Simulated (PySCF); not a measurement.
Intended: C₆H₁₅B, singlet, geometry from GFN2-xTB, PySCF with CCSD/STO-3G.

The PySCF input:
```python
from pyscf import gto, scf, cc

mol = gto.Mole()
mol.atom = '''
    B     0.109600    0.054480    0.167649
    C     1.349719    0.267344   -0.788501
    C     1.182057   -0.089744   -2.266393
    H     2.214754   -0.275341   -0.394563
    H     1.632943    1.324184   -0.719343
    H     0.379117    0.489177   -2.715729
    H     0.945406   -1.145521   -2.378715
    H     2.096808    0.112688   -2.821453
    C    -1.355042   -0.205695   -0.378955
    C    -2.043023    1.139150   -0.670997
    H    -1.971869   -0.741091    0.346417
    H    -1.363312   -0.791903   -1.299432
    H    -1.490296    1.698357   -1.422224
    H    -2.094965    1.744766    0.231117
    H    -3.055621    0.980659   -1.036904
    C     0.341278    0.140640    1.736088
    C     0.495445   -1.272201    2.323579
    H    -0.502159    0.617165    2.241404
    H     1.235332    0.711156    1.997752
    H     1.352923   -1.776097    1.883051
    H    -0.390019   -1.870002    2.120280
    H     0.640357   -1.227561    3.401171
'''
mol.basis = 'sto-3g'
mol.charge = 0
mol.spin = 0
mol.verbose = 4
mol.build()

mf = scf.RHF(mol)
mf.kernel()

mycc = cc.CCSD(mf, frozen=14)
mycc.kernel()
print('E(CCSD) = %.10f' % mycc.e_tot)
```

Output, abridged:

```
PySCF version 2.14.0

[INPUT] verbose = 4
[INPUT] num. atoms = 22
[INPUT] num. electrons = 56
[INPUT] charge = 0
[INPUT] spin (= nelec alpha-beta = 2S) = 0
[INPUT] symmetry False subgroup None
[INPUT] Mole.unit = angstrom
[INPUT] Symbol           X                Y                Z      unit          X                Y                Z       unit  Magmom
[...]
nuclear repulsion = 298.472622606498
number of shells = 36
number of NR pGTOs = 150
number of NR cGTOs = 50
basis = sto-3g
ecp = {}

******** <class 'pyscf.scf.hf.RHF'> ********
method = RHF
initial guess = minao
damping factor = 0
level_shift factor = 0
DIIS = <class 'pyscf.scf.diis.CDIIS'>
diis_start_cycle = 1
diis_space = 8
diis_damp = 0
SCF conv_tol = 1e-09
SCF conv_tol_grad = None
SCF max_cycles = 50
direct_scf = True
direct_scf_tol = 1e-13
Set gradient conv threshold to 3.16228e-05
Initial guess from minao.
init E= -258.561119831694
[...]
cycle= 1 E= -257.544596114183  delta_E= 1.02  |g|= 0.307  |ddm|= 5.22
[...]
cycle= 2 E= -257.585385740446  delta_E= -0.0408  |g|= 0.0764  |ddm|= 0.56
[...]
cycle= 3 E= -257.58823673762  delta_E= -0.00285  |g|= 0.0122  |ddm|= 0.168
[...]
cycle= 4 E= -257.588296907327  delta_E= -6.02e-05  |g|= 0.00152  |ddm|= 0.0216
[...]
cycle= 5 E= -257.588298644731  delta_E= -1.74e-06  |g|= 0.000337  |ddm|= 0.00307
[...]
cycle= 6 E= -257.588298738239  delta_E= -9.35e-08  |g|= 7.9e-05  |ddm|= 0.000761
[...]
cycle= 7 E= -257.588298744816  delta_E= -6.58e-09  |g|= 2.27e-05  |ddm|= 0.00021
[...]
cycle= 8 E= -257.588298745452  delta_E= -6.37e-10  |g|= 7.8e-06  |ddm|= 6.3e-05
[...]
Extra cycle  E= -257.58829874551  delta_E= -5.81e-11  |g|= 3.94e-06  |ddm|= 1.49e-05
converged SCF energy = -257.58829874551

******** <class 'pyscf.cc.ccsd.CCSD'> ********
CC2 = 0
CCSD nocc = 14, nmo = 36
frozen orbitals 14
max_cycle = 50
direct = 0
conv_tol = 1e-07
conv_tol_normt = 1e-05
diis_space = 6
diis_start_cycle = 0
diis_start_energy_diff = 1e+09
Init t2, MP2 energy = -257.776072062194  E_corr(MP2) -0.187773316683694
Init E_corr(CCSD) = -0.187773316693656
cycle = 1  E_corr(CCSD) = -0.228633020164182  dE = -0.0408597035  norm(t1,t2) = 0.0512895
cycle = 2  E_corr(CCSD) = -0.239569942398569  dE = -0.0109369222  norm(t1,t2) = 0.015402
cycle = 3  E_corr(CCSD) = -0.244255085200969  dE = -0.0046851428  norm(t1,t2) = 0.00514155
cycle = 4  E_corr(CCSD) = -0.244296083553958  dE = -4.0998353e-05  norm(t1,t2) = 0.000502706
cycle = 5  E_corr(CCSD) = -0.244280909202169  dE = 1.51743518e-05  norm(t1,t2) = 0.000168676
cycle = 6  E_corr(CCSD) = -0.244281114046944  dE = -2.04844775e-07  norm(t1,t2) = 3.71985e-05
cycle = 7  E_corr(CCSD) = -0.244280264822927  dE = 8.49224017e-07  norm(t1,t2) = 1.06059e-05
cycle = 8  E_corr(CCSD) = -0.24428026442636  dE = 3.96567057e-10  norm(t1,t2) = 4.64167e-06
CCSD converged
E(CCSD) = -257.8325790099366  E_corr = -0.2442802644263601
E(CCSD) = -257.8325790099
```

### Question
What went wrong, and how is it mended?

### Answer
frozen counts orbitals, not electrons: 14 is the number of core electrons (a 1s pair on B and on each C), so frozen=14 freezes valence orbitals as well as the core. The run ends without an error, but with the wrong result: -257.83258 Eh against -258.04396 Eh for the correct input (132.6 kcal/mol). Mend: give the number of core orbitals, or none as in the mended run.
```diff
-mycc = cc.CCSD(mf, frozen=14)
+mycc = cc.CCSD(mf)
 mycc.kernel()
```
